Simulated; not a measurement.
CH$_{6}$BNOSSi, SMILES `CSB1O[SiH]1N`. The species carries charge 0 and has multiplicity 1.

```csv
atom,x (Å),y (Å),z (Å)
C1,-1.150,1.829,1.514
S2,0.214,0.806,2.131
B3,0.745,-0.006,0.646
O4,1.742,-0.906,0.420
Si5,0.942,-0.686,-1.101
N6,0.093,-1.979,-1.789
H7,-2.060,1.572,2.055
H8,-1.289,1.647,0.450
H9,-0.914,2.879,1.681
H10,1.899,-0.208,-2.122
H11,0.468,-2.528,-2.545
H12,-0.691,-2.419,-1.340
```

(1) What are the harmonic wavenumbers in cm⁻¹ at PBE0-D4/def2-TZVP (finite differences of forces, unscaled)? (Estimate.)

(2) Is this a minimum?

(3) Give the ideal-gas thermochemistry at 298.15 K and 1 bar (rigid rotor, harmonic oscillator; point group C1, symmetry number 1).

Results:

(1) The program gave: 60, 100, 114, 152, 268, 301, 341, 364, 393, 429, 607, 670, 736, 773, 898, 913, 977, 984, 1034, 1336, 1360, 1465, 1476, 1578, 2256, 3069, 3161, 3173, 3617, 3717.

(2) Yes, all 30 modes are real.

(3) Zero-point energy 217.2 kJ/mol; H(298) − E = 242.4 kJ/mol; entropy 382.7 J/(mol·K), of which translation 168.5, rotation 118.6, vibration 95.7; G(298) − E = 128.3 kJ/mol. Modes under 100 cm⁻¹ are hindered rotations or soft bends, so the harmonic entropy is rough.

Wall times of runs on this molecule (12 atoms): PBE0-D4/def2-TZVP relaxation, 87 s; PBE0-D4/def2-TZVP vibrational analysis, 3.8 min. They ran on 4 threads of Arm Neoverse V1 (where recorded). Some hosts were shared with other jobs. The program was a development build.
